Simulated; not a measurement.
The same molecule with X = C, Si, Ge, Sn. PBE0-D4/def2-TZVP geometries, multiplicity 1.

Elements past krypton have def2 core potentials. Scalar relativity is left out up to krypton.

| X | molecule | mean X–Br bond length / Å | mean X–F bond length / Å | LUMO energy (B3LYP/def2-TZVPP) / eV | HOMO energy (PBE0/def2-TZVPP) / eV | HOMO energy (B3LYP/def2-TZVPP) / eV |
| --- | --- | --- | --- | --- | --- | --- |
| Si | `F[Si](F)(F)Br` | 2.162 | 1.567 | -0.35 | -9.60 | -9.30 |
| Ge | `[F][Ge]([F])([F])[Br]` | 2.237 | 1.701 | -2.38 | -9.88 | -9.59 |
| Sn | `[F][Sn]([F])([F])[Br]` | 2.407 | 1.884 | -3.79 | -9.94 | -9.66 |

(1) Give the row for X = C, `FC(F)(F)Br`. (An estimate is asked.)

Results:

(1) The program gave:
| X | molecule | mean X–Br bond length / Å | mean X–F bond length / Å | LUMO energy (B3LYP/def2-TZVPP) / eV | HOMO energy (PBE0/def2-TZVPP) / eV | HOMO energy (B3LYP/def2-TZVPP) / eV |
| --- | --- | --- | --- | --- | --- | --- |
| C | `FC(F)(F)Br` | 1.931 | 1.321 | -1.22 | -9.19 | -8.92 |

From C to Sn the mean X–Br bond length rises at each step, by 0.476 Å in all; the mean X–F bond length rises at each step, by 0.563 Å in all; the LUMO energy (B3LYP/def2-TZVPP) isn't monotonic: highest at Si, lowest at Sn; the HOMO energy (PBE0/def2-TZVPP) falls at each step, by 0.75 eV in all; the HOMO energy (B3LYP/def2-TZVPP) falls at each step, by 0.74 eV in all. Bonds lengthen as the atom grows down the group.

B3LYP here is the variant with VWN-RPA as its local correlation; programs differ in this.

Spin–orbit coupling is left out; it splits and shifts lone-pair levels of the heavy atoms by tenths of an eV.

Positive LUMOs are unbound, so they and the gaps depend on the basis.

Wall times of runs on species here (5 atoms): PBE0-D4/def2-TZVPP single point (4 runs), 1.4 to 4.7 s each; PBE0-D4/def2-TZVP relaxation (4 runs), 11 to 36 s each; PBE0-D4/def2-TZVP vibrational analysis (4 runs), 26 s to 2.6 min each. They ran on 2 to 4 threads of Arm Neoverse V1 or Arm Neoverse V2 (where recorded). Some hosts were shared, so the times are rough. The program was a development build.
